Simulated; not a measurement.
Program: an electronic-structure code.

input.yaml

```yaml
crystal:
  lattice:
    - [7.006796, 0.0, 0.0]
    - [0.0, 7.006796, 0.0]
    - [0.0, 0.0, 7.006796]
  atoms:
    - { symbol: O, position: [0.31841452, 0.9454825, 0.15651512] }
    - { symbol: H, position: [0.20067654, 1.01391399, 0.1131741] }
    - { symbol: H, position: [0.36284766, 0.86654928, 0.04798151] }
    - { symbol: O, position: [0.12768571, 0.29865103, 0.59663643] }
    - { symbol: H, position: [0.15595961, 0.40179593, 0.48701556] }
    - { symbol: H, position: [0.01608897, 0.22719567, 0.5553111] }
    - { symbol: O, position: [0.66582214, 0.36633642, 0.91274549] }
    - { symbol: H, position: [0.78155773, 0.29587906, 0.87848533] }
    - { symbol: H, position: [0.64566295, 0.34548223, 1.05051232] }
    - { symbol: O, position: [0.59831871, 0.20450355, 0.27802357] }
    - { symbol: H, position: [0.51837474, 0.10185019, 0.21897181] }
    - { symbol: H, position: [0.60921119, 0.17411814, 0.42217637] }
    - { symbol: O, position: [0.45258572, 0.71088497, 0.8786252] }
    - { symbol: H, position: [0.54735945, 0.60948072, 0.85419664] }
    - { symbol: H, position: [0.31818846, 0.6546319, 0.87987246] }
    - { symbol: O, position: [1.00088954, 0.85743272, 0.40809448] }
    - { symbol: H, position: [0.9214618, 0.73934737, 0.38460181] }
    - { symbol: H, position: [0.9761968, 0.94398953, 0.29491955] }
    - { symbol: O, position: [1.11436134, 0.59916092, 0.01239972] }
    - { symbol: H, position: [1.18235279, 0.54550162, 0.12294998] }
    - { symbol: H, position: [1.0611653, 0.50383918, -0.0690828] }
    - { symbol: O, position: [0.48434865, 0.1215778, 0.649236] }
    - { symbol: H, position: [0.53495867, 0.21439918, 0.74181008] }
    - { symbol: H, position: [0.35441585, 0.16824235, 0.60543554] }
    - { symbol: O, position: [-0.06026444, 1.07163448, 0.11302801] }
    - { symbol: H, position: [-0.17552674, 1.1242029, 0.17596527] }
    - { symbol: H, position: [-0.1003356, 1.00377603, -0.01288245] }
    - { symbol: O, position: [0.81379871, 0.94689349, 0.78369655] }
    - { symbol: H, position: [0.89350849, 0.94357992, 0.66643856] }
    - { symbol: H, position: [0.68049528, 0.94745006, 0.73412866] }
    - { symbol: Li, position: [0.27046119, 0.78679047, 0.38357508] }
    - { symbol: O, position: [0.27338309, 0.52111355, 0.33617245] }
    - { symbol: H, position: [0.39251405, 0.44798766, 0.33316239] }
basis:
  ecutwfc: 420.0
kpoints:
  mp_grid: { grid: [1, 1, 1] }
hamiltonian:
  xc: pbe
scf:
  occupations: { method: fermi_dirac, width: 0.05 }
  lower_state_search: "off"
  max_iter: 72
md:
  timestep: 0.75
  n_steps: 25
  ensemble: nve
  temperature: 250.0
  initial_velocities: maxwell_boltzmann
  seed: 454574
  friction: 0.02
  masses: [{ species: H, mass: 2.014 }]
  temperature_schedule: [{ n_steps: 10, end_temperature: 100.0 }]
```

Run as:

```bash
$ dft run input.yaml --threads 1 --pin off --max-ram 3072MiB --backend cpu --events-out ev --progress --plain --runs-dir out
```

Question: What happens when this is run?

Answer: The program refused the input.

```
Error: invalid value for `md.friction`: only applies to ensemble: nvt_langevin or npt_langevin — drop it or switch ensemble
```

Time and hardware: the PBE dynamics run behind this (33 atoms in its input) lasted 0.03 s of wall time on one thread of Intel Xeon Platinum 8488C (Sapphire Rapids). The host was shared, and the program was a development build.
